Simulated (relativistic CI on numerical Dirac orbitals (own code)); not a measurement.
## Electric-dipole lines of Ra LXXXVIII

These numbers are calculated, not measured: Dirac equation for one electron, model QED (radiative potential, 1s self-energy scaled to tabulated hydrogen-like ionisation energies) (own radial code, finite nucleus).

CI space: 1s, 2s, 2p, 3s, 3p, 3d, 4s, 4p, 4d, 4f, 5s, 5p, 5d, 5f, 5g, 6s, 6p, 6d. Levels of other configurations are missing.

```csv
λ vac (Å),Lower,Upper,A (s⁻¹),gf,Branching (%)
0.1349,1s 2S_1/2 [1],2p 2P°_3/2 [4],3.33e+16,3.64e-01,99.3
0.6665,2p 2P°_1/2 [2],3d 2D_3/2 [7],3.83e+15,1.02e+00,80.8
0.8155,2p 2P°_3/2 [4],3d 2D_5/2 [9],3.81e+15,2.28e+00,94.3
1.5788,3d 2D_3/2 [7],5f 2F°_5/2 [21],2.77e+14,6.21e-01,58.7
1.6327,3d 2D_5/2 [9],5f 2F°_7/2 [24],2.73e+14,8.73e-01,61.2
1.9309,3p 2P°_1/2 [5],4d 2D_3/2 [12],3.19e+14,7.14e-01,15.2
2.2765,3d 2D_3/2 [7],4f 2F°_5/2 [14],8.11e+14,3.78e+00,90.4
2.2774,3p 2P°_3/2 [8],4d 2D_5/2 [15],4.16e+14,1.94e+00,23.5
2.3772,3d 2D_5/2 [9],4f 2F°_7/2 [16],8.22e+14,5.57e+00,96.6
4.9012,4d 2D_3/2 [12],5f 2F°_5/2 [21],1.47e+14,3.17e+00,31.2
4.9028,4p 2P°_3/2 [13],5d 2D_5/2 [22],8.56e+13,1.85e+00,9.2
5.0877,4f 2F°_5/2 [14],5g 2G_7/2 [23],2.51e+14,7.81e+00,94.4
5.0883,4d 2D_5/2 [15],5f 2F°_7/2 [24],1.55e+14,4.81e+00,34.7
5.1745,4f 2F°_7/2 [16],5g 2G_9/2 [25],2.55e+14,1.02e+01,97.8
9.0320,5p 2P°_3/2 [20],6d 2D_5/2 [30],2.53e+13,1.85e+00,4.6
11.445,3s 2S_1/2 [6],3p 2P°_3/2 [8],8.10e+12,6.36e-01,0.1
27.081,4p 2P°_1/2 [10],4d 2D_3/2 [12],1.75e+12,7.71e-01,0.1
27.433,4s 2S_1/2 [11],4p 2P°_3/2 [13],2.00e+12,9.04e-01,0.0
53.494,5p 2P°_1/2 [17],5d 2D_3/2 [19],6.25e+11,1.07e+00,0.1
54.186,5s 2S_1/2 [18],5p 2P°_3/2 [20],6.60e+11,1.16e+00,0.0
```

Terms are leading LS components. Brackets give the number of a level in order of energy, since labels repeat. The list gives strong lines, with weight on those to low levels, without lines whose two gauges differ by over a factor of 2.5. Levels whose partners in the same complex of configurations lie outside the list can be far off, and so can their lines. Rates are taken at the computed energies, electric ones in the length gauge.

Time and hardware: a run of the calculation behind this needed 1.1 s of wall time on one thread (processor not recorded).
